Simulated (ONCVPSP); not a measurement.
**neptunium, ONCV: configuration errors across variants**

Np, optimised norm-conserving Vanderbilt (ONCV), made with ONCVPSP 4.0.1 (Wu-Cohen, fully relativistic). Core [Xe] 4f14 5d10, reference 5f4 6s2 6p6 6d1 7s2. Waves: 6s+7s: rc 2.65 bohr, ncon 4, nbas 9, qcut 4.9 1/bohr, 2 projectors; 6p: rc 2.45 bohr, ncon 4, nbas 7, qcut 4.7 1/bohr, 3 projectors, debl 1.4 Ha; 6d: rc 3.20 bohr, ncon 4, nbas 8, qcut 4.1 1/bohr, 1 projector; 5f: rc 1.50 bohr, ncon 3, nbas 8, qcut 9.8 1/bohr, 2 projectors, debl 1.6 Ha. Local part: polynomial inside 1.30 bohr (lpopt 1, dvloc0 3 Ha). Core correction: Teter function, fcfact 2.5, rcfact 1.65.

Open shells are filled in proportion to 2j + 1.

All-electron excitation energies from the reference (eV): (1) 5f4 6s2 6p6 6d1 7s1 6.864; (2) 5f4 6s2 6p6 6d1 7s0 19.059; (3) 5f5 6s2 6p6 6d0 7s1 5.525.

A true bound ghost makes a file unfit for plane-wave use even where its test errors are small: the radial tests pick states by their node count and pass the ghost by.

Errors AE − PS in meV (a dash: test not solved or not reliable):

| change | (1) | (2) | (3) | bound ghosts | GHOST(+) flags above zero |
| --- | --- | --- | --- | --- | --- |
| base | -0.1 | -1.1 | +11 | none | s, p3/2, p1/2 |
| f: rc 1.08; local potential polynomial inside 1.08 bohr (lpopt 1, dvloc0 3 Ha) | 0.0 | +0.9 | -4.1 | s | p3/2, d5/2, p1/2, d3/2 |
| f: rc 1.18; local potential polynomial inside 1.18 bohr (lpopt 1, dvloc0 3 Ha) | +0.1 | +0.9 | +8.0 | s | p3/2, p1/2 |
| f: rc 1.32 | -0.1 | -0.9 | +4.5 | none | s, p3/2, p1/2 |
| f: rc 1.38 | -0.1 | -0.9 | +6.1 | none | s, p3/2, p1/2 |
| f: rc 1.54 | -0.1 | -1.1 | +13 | none | s, p3/2, p1/2 |
| f: rc 1.7 | -0.2 | -1.6 | +21 | none | s, p3/2, p1/2 |
| f: rc 1.82 | -0.2 | -1.7 | +29 | none | s, p3/2, p1/2 |
| f: rc 2.08 | -0.3 | -2.3 | +49 | none | s, p3/2, p1/2 |
| f: rc 2.16 | -0.4 | -2.5 | +59 | none | s, p3/2, p1/2 |

(1) Give the same row for: f: rc 1.94.

## Answers

(1) -0.3, -2.1, +38; bound ghosts: none; GHOST(+) flags above zero: s, p3/2, p1/2.

Time and hardware: 11 timed runs behind this needed 12 to 13 s of wall time each (median 12 s), on one thread (processor not recorded).
